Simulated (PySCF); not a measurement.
Someone meant to run PySCF with CCSD/6-31G on C2H5O, doublet, geometry from GFN2-xTB.

The PySCF input:
```python
from pyscf import gto, scf, cc

mol = gto.Mole()
mol.atom = '''
    C     1.19309028   -0.36928823   -0.01550432
    C    -0.00932706    0.48045677   -0.15550838
    O    -1.20582994   -0.08620026    0.22487613
    H    -1.93007401    0.51802160    0.03896304
    H    -0.03898534    1.28106100   -0.87783908
    H     2.07699739    0.24879310    0.13478836
    H     1.06534748   -1.03511733    0.83459159
    H     1.37077470   -0.99016743   -0.90343665
'''
mol.basis = '6-31g'
mol.spin = 1
mol.verbose = 5
mol.unit = 'Bohr'
mol.build()

mf = scf.UHF(mol)
mf.kernel()

mycc = cc.CCSD(mf)
mycc.kernel()
print('E(CCSD) = %.10f' % mycc.e_tot)
mf.analyze()
```

The log (banner, timings and long lists left out):

```
PySCF version 2.14.0

[INPUT] verbose = 5
[INPUT] max_memory = 4000
[INPUT] num. atoms = 8
[INPUT] num. electrons = 25
[INPUT] charge = 0
[INPUT] spin (= nelec alpha-beta = 2S) = 1
[INPUT] symmetry False subgroup None
[INPUT] Mole.unit = Bohr
[INPUT] Symbol           X                Y                Z      unit          X                Y                Z       unit  Magmom
[...]
[INPUT] ---------------- BASIS SET ----------------
[INPUT] l, kappa, [nprim/nctr], expnt,             c_1 c_2 ...
[INPUT] H
[...]
                                2.8253937         0.23472695
                                0.6401217         0.81375733
[...]
[INPUT] O
[...]
                                825.23495         0.0139501
                                188.04696         0.0684451
                                52.9645           0.2327143
                                16.89757          0.470193
                                5.7996353         0.3585209
[...]
                                3.5999336         -0.1480263
                                1.0137618         1.130767
[...]
                                3.5999336         0.3397528
                                1.0137618         0.7271586
[...]
[INPUT] C
[...]
                                457.36951         0.0140373
                                103.94869         0.0688426
                                29.210155         0.2321844
                                9.286663          0.4679413
                                3.163927          0.362312
[...]
                                1.8812885         -0.1608542
                                0.5442493         1.1434564
[...]
                                1.8812885         0.316424
                                0.5442493         0.7443083
[...]
nuclear repulsion = 141.565237340474
number of shells = 25
number of NR pGTOs = 86
number of NR cGTOs = 37
basis = 6-31g
ecp = {}

******** <class 'pyscf.scf.uhf.UHF'> ********
method = UHF
initial guess = minao
damping factor = 0
level_shift factor = 0
DIIS = <class 'pyscf.scf.diis.CDIIS'>
diis_start_cycle = 1
diis_space = 8
diis_damp = 0
SCF conv_tol = 1e-09
SCF conv_tol_grad = None
SCF max_cycles = 50
direct_scf = True
direct_scf_tol = 1e-13
number electrons alpha = 13  beta = 12
Set gradient conv threshold to 3.16228e-05
E1 = -466.18802056647576  E2 = 164.23269977395498  Ecoul = 191.3157224301301  Exc = -27.08302265617513
init E= -160.390083452047
cond(S) = 24735.553355775803

  alpha mo_energy =
[...]
converged SCF energy = -147.092140511539  <S^2> = 0.75114153  2S+1 = 2.0011412
E(UCCSD) = -147.2970134025921  E_corr = -0.2048728910533556
E(CCSD) = -147.2970134026
Total Energy =                        -147.092140511538787
[...]

 ** Mulliken spin pop alpha/beta on meta-lowdin orthogonal AOs **
 ** Mulliken Spin Density (per AO)  **
spin_pop of  0 C 1s        0.00000
spin_pop of  0 C 2s        0.00938
spin_pop of  0 C 3s        0.00142
spin_pop of  0 C 2px       0.00141
spin_pop of  0 C 2py      -0.00076
spin_pop of  0 C 2pz      -0.00116
spin_pop of  0 C 3px       0.00003
spin_pop of  0 C 3py       0.00068
spin_pop of  0 C 3pz       0.00096
spin_pop of  1 C 1s        0.00000
spin_pop of  1 C 2s       -0.00034
spin_pop of  1 C 3s        0.00040
spin_pop of  1 C 2px       0.00964
spin_pop of  1 C 2py       0.00765
spin_pop of  1 C 2pz       0.06524
spin_pop of  1 C 3px       0.00163
spin_pop of  1 C 3py       0.03034
spin_pop of  1 C 3pz       0.00071
spin_pop of  2 O 1s       -0.00000
spin_pop of  2 O 2s        0.09783
spin_pop of  2 O 3s        0.01830
spin_pop of  2 O 2px      -0.00115
spin_pop of  2 O 2py       0.00577
spin_pop of  2 O 2pz       0.02675
spin_pop of  2 O 3px       0.00029
spin_pop of  2 O 3py       0.00073
spin_pop of  2 O 3pz       0.00493
spin_pop of  3 H 1s        0.25264
spin_pop of  3 H 2s        0.13188
spin_pop of  4 H 1s        0.07701
spin_pop of  4 H 2s        0.12830
spin_pop of  5 H 1s        0.01656
spin_pop of  5 H 2s        0.01512
spin_pop of  6 H 1s        0.00665
spin_pop of  6 H 2s        0.00200
spin_pop of  7 H 1s        0.05854
spin_pop of  7 H 2s        0.03063
 ** Mulliken Spin Density (per atom)  **
spin density of  0 C =      0.01196
spin density of  1 C =      0.11527
spin density of  2 O =      0.15345
spin density of  3 H =      0.38452
spin density of  4 H =      0.20531
spin density of  5 H =      0.03168
spin density of  6 H =      0.00865
spin density of  7 H =      0.08916
 ** Mulliken pop alpha/beta on meta-lowdin orthogonal AOs **
 ** Mulliken pop       alpha | beta **
[...]
In total            13.00000 | 12.00000
 ** Mulliken atomic charges   ( Nelec_alpha | Nelec_beta ) **
charge of  0C =     -1.00538  (     3.50867      3.49671 )
charge of  1C =      0.16433  (     2.97547      2.86020 )
charge of  2O =     -0.38869  (     4.27107      4.11762 )
charge of  3H =      0.14566  (     0.61943      0.23491 )
charge of  4H =      0.07411  (     0.56560      0.36029 )
charge of  5H =      0.33528  (     0.34820      0.31652 )
charge of  6H =      0.34474  (     0.33196      0.32331 )
charge of  7H =      0.32996  (     0.37960      0.29044 )
Dipole moment(X, Y, Z, Debye):  1.86651, -1.44222,  0.55200
```

What went wrong, and how is it mended?

unit='Bohr' was typed over coordinates in ångström. The run ends without an error, but with the wrong result: -147.29701 Eh against -153.70695 Eh for the correct input (6.41 Eh). Signs: nuclear repulsion 141.57 Eh in place of 74.91 Eh; <S^2> 0.75 in place of 0.76. Mend: drop the unit.
```diff
 mol.spin = 1
-mol.unit = 'Bohr'
 mol.build()
```
